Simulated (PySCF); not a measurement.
Excited states between 380 and 750 nm. Vertical TDDFT excitations of isolated species (PySCF; the level stands beside each; core orbitals frozen in the response), one conformer each, no solvent.

1. `CS[SiH]1CC=CC1`
2. `FC(F)C1[SiH2]C[SiH2]1`
3. `CC1=CCC[SiH2]S1`
4. `CCC(=C=S)[SiH2]C`
5. `C[SiH2]/C=C\C(C)=S`
6. `S([SiH3])C[C@@H]1C(=C)C1`
7. `O=C(O)CC1=CC=CC=C1F`

Q: For which of them does the calculation put a singlet between 380 and 750 nm?

A: 4 and 5.

1. (B3LYP/def2-SVPD on a GFN2-xTB geometry) 234 nm (f 0.003); 207 nm (f 0.001); 206 nm (f 0.022); 203 nm (f 0.002); 201 nm (f 0.010).
2. (CAM-B3LYP/def2-SVPD on a GFN2-xTB geometry) 187 nm (f 0.001); 170 nm (f 0.010); 165 nm (f 0.053); 162 nm (f 0.044); 161 nm (f 0.074).
3. (PBE0/def2-SVPD on a GFN2-xTB geometry) 229 nm (f 0.032); 225 nm (f 0.020); 220 nm (f 0.052); 204 nm (f 0.033); 189 nm (f 0.001).
4. (PBE0/def2-SVPD on a GFN2-xTB geometry) 479 nm (f 0.000); 247 nm (f 0.000); 223 nm (f 0.012); 209 nm (f 0.001); 205 nm (f 0.000). S1 lies in the visible range (380 to 750 nm), at 479 nm, dark in the vertical dipole picture (f under 0.0005); light of that wavelength is blue to green-blue, and its complementary colour is yellow to orange; a Tamm–Dancoff triplet lies at 551 nm, without intensity as long as spin–orbit coupling is left out.
5. (PBE0/def2-SVPD on a GFN2-xTB geometry) 582 nm (f 0.000); 296 nm (f 0.110); 260 nm (f 0.004); 239 nm (f 0.020); 236 nm (f 0.079). S1 lies in the visible range (380 to 750 nm), at 582 nm, dark in the vertical dipole picture (f under 0.0005); light of that wavelength is yellow-green to yellow, and its complementary colour is violet to blue; a Tamm–Dancoff triplet lies at 719 nm, without intensity as long as spin–orbit coupling is left out.
6. (PBE0/def2-SVPD on a GFN2-xTB geometry) 225 nm (f 0.003); 216 nm (f 0.001); 211 nm (f 0.025); 194 nm (f 0.010); 192 nm (f 0.001).
7. (PBE0/def2-SVPD on a PBE0-D3(BJ)/def2-SVP geometry) 231 nm (f 0.016); 209 nm (f 0.001); 204 nm (f 0.007); 199 nm (f 0.011); 187 nm (f 0.039).

Without π bonds the low states are Rydberg-like; a valence basis with one diffuse set may place them up to an eV too high.

Wall-clock times: TDDFT B3LYP/def2-SVPD (17 atoms), 53 s on one thread; TDDFT CAM-B3LYP/def2-SVPD (15 atoms), 73 s on one thread; TDDFT PBE0/def2-SVPD (5 runs, 17 to 18 atoms), 60 to 98 s each on 1 to 2 threads. They ran on various Arm Neoverse and Intel Xeon processors. The times give a sense of scale, and aren't a controlled comparison. The hosts were shared, so the times are rough.
